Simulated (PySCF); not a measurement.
# Substituent chemical shifts

Parent skeleton `[CH3:1][Si:2]1([CH3:3])[CH2:4][CH2:5][CH2:6][O:7]1`; one hydrogen on atom 5 is replaced by X. Hydrogens on one atom are averaged.

Method: shielding tensors at PBE0/pcSseg-1 (GIAO), geometry from GFN2-xTB, in PySCF 2.14.0 with density-fitted response routines (no solvent, fast rotation and ring inversion assumed for equivalent nuclei, non-relativistic, single conformer).

Chemical shifts δ = σref − σ; $^{13}$C and $^{29}$Si and $^{1}$H vs TMS; $^{17}$O vs H2O, all at this level.

Parent (X = H): C1 0.4, Si2 32.5, C3 0.4, C4 14.1, C5 30.0, C6 71.6, O7 53.0, H(C1) 0.08, H(C3) 0.08 ppm. Effects are Δδ = δ(X) − δ(H), positive for deshielding.

Known members:
| X | C1 | Si2 | C3 | C4 | C5 | C6 | O7 | H(C1) | H(C3) |
| --- | --- | --- | --- | --- | --- | --- | --- | --- | --- |
| CH2SiH3 | +0.5 | +1.6 | +0.2 | +13.7 | +10.8 | +5.5 | +6.1 | -0.01 | +0.03 |
| CN | -0.2 | +4.1 | +1.7 | +4.9 | -0.9 | +2.8 | -5.2 | +0.10 | +0.36 |
| SSiH3 | +0.2 | +1.5 | +0.6 | +10.8 | +17.7 | +5.7 | +10.6 | +0.11 | +0.03 |
| OH | +1.5 | +0.9 | -0.2 | +10.8 | +46.2 | +7.5 | -13.1 | +0.10 | +0.03 |
| CH2NH2 | +0.2 | +3.6 | +0.5 | +5.3 | +20.6 | +2.2 | +1.2 | +0.05 | -0.01 |

Four more derivatives gave (Δδ, ppm):
| compound | C1 | Si2 | C3 | C4 | C5 | C6 | O7 | H(C1) | H(C3) |
| --- | --- | --- | --- | --- | --- | --- | --- | --- | --- |
| 1 | +1.2 | +4.9 | +0.4 | +1.4 | +28.0 | +0.6 | -5.1 | +0.25 | -0.05 |
| 2 | +1.2 | +3.1 | -0.3 | +7.9 | +67.8 | +6.5 | -12.5 | +0.13 | +0.09 |
| 3 | +1.1 | +3.6 | -0.2 | +5.9 | +47.1 | +5.7 | -12.2 | +0.20 | +0.11 |
| 4 | +2.0 | +2.3 | -0.1 | +13.2 | +15.2 | +7.7 | -11.5 | +0.25 | +0.03 |

Their substituents are COCH3, F, OCHO, SH. Which is which?

Results:

1: X = COCH3 (CC(=O)[C@H]1CO[Si](C)(C)C1); 2: X = F (C[Si]1(C)C[C@@H](F)CO1); 3: X = OCHO (C[Si]1(C)C[C@H](OC=O)CO1); 4: X = SH (C[Si]1(C)C[C@@H](S)CO1).

Experimental scales use liquid or dissolved standards, which lie at an offset from isolated H2O (liquid H2O: subtract about 36 ppm).

Run times: 10 timed runs behind this (PBE0/pcSseg-1 NMR shielding; inputs of 19 to 25 atoms) took 31 s to 2.3 min of wall time each (median 78 s), on one thread of Arm Neoverse N1 or Arm Neoverse V1. The hosts were shared, so the times are rough.
